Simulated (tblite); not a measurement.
C6H15PSSi.
Cartesian coordinates in Å at the GFN2-xTB level; atoms count from 1:
```xyz
24
C6H15PSSi angstrom
C     -1.8037   -0.6935    1.2649
Si    -0.9590    0.1325   -0.2322
C     -2.2387    0.8241   -1.4564
C      0.1474   -1.1430   -1.1286
C      1.3546   -1.5375   -0.2892
P      2.4174   -0.1162    0.1663
S      4.1041   -0.5839    0.9826
C      1.3755    1.0338    1.1400
C      0.1691    1.5531    0.3707
H     -2.4281    0.0152    1.8009
H     -1.0814   -1.0926    1.9716
H     -2.4410   -1.5146    0.9500
H     -1.7701    1.2984   -2.3124
H     -2.8824    0.0352   -1.8293
H     -2.8717    1.5625   -0.9771
H      0.4997   -0.7292   -2.0753
H     -0.4188   -2.0423   -1.3758
H      2.0038   -2.2489   -0.8139
H      1.0567   -2.0119    0.6525
H      2.5025    0.5644   -1.0599
H      1.0778    0.4883    2.0424
H      2.0370    1.8470    1.4621
H     -0.3846    2.2442    1.0080
H      0.5220    2.1347   -0.4828
```

Method: GFN2-xTB as coded in tblite; computed harmonic values from a numerical Hessian at the method's own geometry, unscaled. Against measured fundamentals such values can be off by several per cent, at times by over 20. Modes of hydrogen on phosphorus can be 10 to 20 % off. One conformer, not necessarily the lowest.

Harmonic wavenumbers (cm⁻¹): 40.9, 100.9, 108.8, 125.8, 131.8, 146.1, 149.4, 175.4, 206.4, 214.6, 228.0, 280.8, 335.1, 403.9, 589.9, 634.6, 641.1, 708.0, 723.2, 733.5, 748.9, 756.5, 763.4, 779.7, 791.3, 817.1, 840.0, 856.8, 859.5, 900.3, 903.4, 1045.4, 1047.6, 1060.9, 1068.4, 1135.2, 1148.4, 1255.4, 1260.6, 1280.7, 1284.0, 1372.1, 1377.5, 1434.5, 1440.0, 1470.0, 1472.7, 1477.4, 1480.6, 1484.2, 1488.1, 2176.2, 2904.9, 2909.4, 2927.1, 2928.3, 2969.2, 2972.0, 2984.0, 2986.1, 3034.8, 3041.5, 3042.1, 3048.5, 3058.6, 3059.4.

A = 2089, B = 541.7, C = 515.3 MHz; mass 178.040 u (most abundant isotopes); point group Cs, symmetry number 1.

Question: Zero-point energy?

Answer: ½Σν̃ = 42910 cm⁻¹ = 513.32 kJ/mol.

Question: What is S at 298.15 K and 1 bar for an ideal gas of classical rigid rotors and harmonic oscillators?

Answer: Translation 173.48, rotation 128.40, vibration 168.44: S = 470.3 J/(mol K).

Question: And Cp and H(298.15 K) − H(0)?

Answer: Cp = 205.39 J/(mol K), of which vibrations give 172.13 (their classical limit is 66 R = 548.8); H(298.15 K) − H(0) = 36.55 kJ/mol without the zero-point energy, 26.64 from vibrations.

Question: Which modes carry the vibrational entropy at 298.15 K?

Answer: 40.9 cm⁻¹: 21.82; 100.9 cm⁻¹: 14.38; 108.8 cm⁻¹: 13.77; 125.8 cm⁻¹: 12.59; 131.8 cm⁻¹: 12.22; 146.1 cm⁻¹: 11.39 J/(mol K); the other 60 give 82.28 together.

Question: Blend soft modes into free rotors: weight 1/[1 + (100 cm⁻¹/ν̃)⁴] for the oscillator and the rest for a rotor with moment μB/(μ + B), μ = h/(8π²ν), B = 10⁻⁴⁴ kg m². What vibrational entropy results?

Answer: 159.26 J/(mol K) in place of 168.44, which changes −T·S at 298.15 K by +2.74 kJ/mol.

Hindered rotation and anharmonicity are outside this model. Other conformers, if any are populated, would add a mixing term that is left out.
